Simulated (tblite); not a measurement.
Compound: C6H10OSeSi.
Bonds: O1–C2 (double), C2–C3 (double), C3–C4, C4–Se5, C3–Si6, Si6–C7, C7–C8, C8–C9, C7–C9. Hydrogens: H10, H11 on C4; H12 on Se5; H13, H14 on Si6; H15 on C7; H16, H17 on C8; H18, H19 on C9.

Computed with GFN2-xTB (tblite), gas phase: L-BFGS steps from a force-field or distance-geometry start until the largest atomic force falls under 0.01 eV/Å.

At the end of the run (lengths in Å): O1=C2 1.163, Se5–H12 1.445, C4–Se5 2.006, C3–Si6 1.893, C9–H18 1.079, C9–H19 1.080, C8–C9 1.490, Si6–C7–C8 120.2°, C2–C3–C4 124.8°, C3–C4–Se5 114.1°, C2–C3–Si6 116.6°, C2–C3–C4–Se5 92°, C2–C3–Si6–C7 12°, C3–Si6–C7–C8 -104°, H10–C4–Se5–H12 -172°, H12–Se5–C4–C3 66°.

**Question.** These geometries were met on the way; a selection of coordinates is given. Order them by energy above the end point, lowest first.
A. O1=C2 1.256, Se5–H12 1.535, C4–Se5 1.923, C3–Si6 1.834, C9–H18 1.117, C9–H19 1.110, C8–C9 1.518, Si6–C7–C8 113.4°, C2–C3–C4 118.3°, C3–C4–Se5 108.4°, C2–C3–Si6 119.3°, C2–C3–C4–Se5 119°, C2–C3–Si6–C7 39°, C3–Si6–C7–C8 -131°, H10–C4–Se5–H12 128°, H12–Se5–C4–C3 8°
B. O1=C2 1.163, Se5–H12 1.445, C4–Se5 1.998, C3–Si6 1.893, C9–H18 1.082, C9–H19 1.083, C8–C9 1.493, Si6–C7–C8 115.1°, C2–C3–C4 122.4°, C3–C4–Se5 116.0°, C2–C3–Si6 120.4°, C2–C3–C4–Se5 113°, C2–C3–Si6–C7 39°, C3–Si6–C7–C8 -131°, H10–C4–Se5–H12 134°, H12–Se5–C4–C3 11°
C. O1=C2 1.165, Se5–H12 1.439, C4–Se5 2.011, C3–Si6 1.901, C9–H18 1.079, C9–H19 1.079, C8–C9 1.486, Si6–C7–C8 119.4°, C2–C3–C4 124.7°, C3–C4–Se5 114.0°, C2–C3–Si6 116.6°, C2–C3–C4–Se5 110°, C2–C3–Si6–C7 37°, C3–Si6–C7–C8 -132°, H10–C4–Se5–H12 143°, H12–Se5–C4–C3 20°
D. O1=C2 1.155, Se5–H12 1.448, C4–Se5 2.033, C3–Si6 1.877, C9–H18 1.076, C9–H19 1.075, C8–C9 1.483, Si6–C7–C8 113.3°, C2–C3–C4 120.1°, C3–C4–Se5 111.3°, C2–C3–Si6 120.9°, C2–C3–C4–Se5 117°, C2–C3–Si6–C7 39°, C3–Si6–C7–C8 -131°, H10–C4–Se5–H12 132°, H12–Se5–C4–C3 10°
E. O1=C2 1.184, Se5–H12 1.501, C4–Se5 1.979, C3–Si6 1.893, C9–H18 1.097, C9–H19 1.088, C8–C9 1.503, Si6–C7–C8 112.5°, C2–C3–C4 121.0°, C3–C4–Se5 109.4°, C2–C3–Si6 120.0°, C2–C3–C4–Se5 118°, C2–C3–Si6–C7 38°, C3–Si6–C7–C8 -131°, H10–C4–Se5–H12 129°, H12–Se5–C4–C3 10°

**Answer.** C (0.092 eV), B (0.152 eV), D (0.248 eV), E (0.423 eV), A (0.984 eV).

| step | E above end (eV) | rms distance from the end, all atoms (Å) | largest force (eV/Å) | rms shift of all bonds from the end (Å) |
| --- | --- | --- | --- | --- |
| 24 | 0.092 | 0.462 | 0.121 | 0.004 |
| 10 | 0.152 | 0.487 | 0.243 | 0.003 |
| 5 | 0.248 | 0.495 | 0.906 | 0.009 |
| 2 | 0.423 | 0.500 | 3.456 | 0.018 |
| 0 | 0.984 | 0.503 | 6.770 | 0.042 |

Rows stand in the order of the answer.

The GFN2-xTB geometry optimisation behind this (19 atoms in its input) took 1.7 s on one thread of Arm Neoverse V1, with a peak memory of 0.18 GiB. The host was shared, so the time is rough.
